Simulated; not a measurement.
Basis sets compared for fac-VBr3(THF)3 (C₁₂H₂₄Br₃O₃V). Charge 0, multiplicity 3. Geometry PBE-D4/def2-SVP. The program on 4 threads of AMD EPYC 7R13 on a shared host and a share (37 GiB) of an NVIDIA H100 80GB HBM3; times are rough, and most runs start from earlier orbitals.

```xyz
43

V     0.515    0.347   -1.484
Br    2.353    1.932   -1.774
O    -0.950   -1.166   -0.799
C    -0.500   -2.275    0.032
C    -1.583   -3.338   -0.102
C    -2.005   -3.152   -1.564
C    -2.002   -1.636   -1.709
H    -0.349   -1.893    1.061
H     0.470   -2.636   -0.372
H    -1.201   -4.352    0.125
H    -2.432   -3.128    0.584
H    -1.245   -3.592   -2.242
H    -2.991   -3.596   -1.806
H    -1.761   -1.270   -2.723
H    -2.959   -1.176   -1.377
Br    1.383   -1.450   -2.898
O    -0.517    1.623    0.002
C    -1.884    1.306    0.393
C    -2.436    2.595    0.988
C    -1.749    3.648    0.111
C    -0.345    3.080   -0.030
H    -1.851    0.450    1.095
H    -2.443    1.011   -0.520
H    -3.542    2.633    0.944
H    -2.131    2.706    2.050
H    -2.234    3.693   -0.886
H    -1.750    4.665    0.549
H     0.167    3.340   -0.975
H     0.312    3.357    0.823
Br   -1.048    1.326   -3.089
O     1.638   -0.337    0.296
C     1.742    0.540    1.457
C     2.946    0.029    2.236
C     3.870   -0.424    1.100
C     2.892   -1.083    0.137
H     0.781    0.497    2.006
H     1.909    1.575    1.089
H     3.387    0.813    2.882
H     2.666   -0.830    2.883
H     4.337    0.455    0.611
H     4.672   -1.115    1.423
H     3.183   -1.031   -0.927
H     2.686   -2.143    0.404
```

The 6-31G sets use Cartesian d functions. Single mean-field runs in def2-SVP, def2-TZVP are fitted with def2-universal-jkfit.

Binding counts from free atoms (V quartet, Br doublet, O triplet, C triplet, H doublet) in the same basis, without a counterpoise term.

```json
{"level": "HF/STO-3G", "functions": "171", "energy (Eh)": "-9251.9596", "HOMO (eV)": "-5.71", "LUMO (eV)": "7.76", "binding per atom (eV)": "3.82", "wall time": "2.9 s"}
{"level": "HF/6-31G", "functions": "299", "energy (Eh)": "-9351.8759", "HOMO (eV)": "-9.25", "LUMO (eV)": "2.38", "binding per atom (eV)": "2.87", "wall time": "6.5 s"}
{"level": "PBE-D4/def2-SVP", "functions": "457", "energy (Eh)": "-9360.2858", "HOMO (eV)": "-3.96", "LUMO (eV)": "-3.60", "binding per atom (eV)": "–", "wall time": "5.5 s"}
{"level": "PBE0-D4/def2-SVP", "functions": "457", "energy (Eh)": "-9360.6548", "HOMO (eV)": "-6.29", "LUMO (eV)": "-2.68", "binding per atom (eV)": "4.24", "wall time": "7.5 s"}
```

Q: Estimate the rows for PBE-D4/def2-TZVP, PBE0-D4/def2-TZVP (with forces).

A: 
```json
{"level": "PBE-D4/def2-TZVP", "functions": "798", "energy (Eh)": "-9362.1010", "HOMO (eV)": "-4.11", "LUMO (eV)": "-3.76", "binding per atom (eV)": "–", "wall time": "14 s"}
{"level": "PBE0-D4/def2-TZVP (with forces)", "functions": "798", "energy (Eh)": "-9362.4555", "HOMO (eV)": "-6.38", "LUMO (eV)": "-2.73", "binding per atom (eV)": "–", "wall time": "21 s"}
```
